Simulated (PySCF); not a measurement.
Isomers of C8H8, one GFN2-xTB conformer each. Single-point energies are computed at PBE0/pcSseg-1 (PySCF, gas phase, no added dispersion term), electronic only.

Task: Rank them by PBE0/pcSseg-1 energy, lowest first (kcal/mol).
A. `[CH2:1]=[CH:2][C:3]#[C:4]/[CH:5]=[CH:6]/[CH:7]=[CH2:8]` with C5–C6–C7–C8 180°
B. `[CH:1]#[C:2][CH2:3][CH2:4][C:5]1=[CH:6][C:7]1=[CH2:8]` with C2–C3–C4–C5 -179°, C3–C4–C5–C6 -1°
C. `[CH:1]#[C:2][C@@:3]1([CH:4]=[CH2:5])[CH2:6][C:7]1=[CH2:8]` with C2–C3–C4–C5 -168°

Result: A (0.0), C (29.1), B (39.0).

As drawn, the highest has a three-membered ring, which the lowest lacks. GFN2-xTB itself gives, in the same order: 0.0, 13.7, 30.7. Both levels put the same isomer lowest; measured from each level's own lowest isomer, the values differ by up to 15.4 kcal/mol (C#C[C@@]1(C=C)CC1=C: 13.7 against 29.1).

Task: Which frontier levels, dipoles and rotational constants go with these structures?

Result: 
```tsv
SMILES	HOMO (eV, PBE0/pcSseg-1)	LUMO (eV)	dipole (D)	A, B, C (MHz)
C=CC#C/C=C/C=C	-6.15	-1.86	0.20	17634, 595.0, 575.7
C#C[C@@]1(C=C)CC1=C	-6.98	-0.18	0.73	2585, 1952, 1385
C#CCCC1=CC1=C	-5.97	-0.28	1.85	9114, 806.9, 748.1
```

Cost: 3 timed runs behind this (PBE0/pcSseg-1 NMR shielding; inputs of 16 atoms) took 20 to 36 s of wall time each, on one thread of various Arm Neoverse processors. The hosts were shared with other jobs.
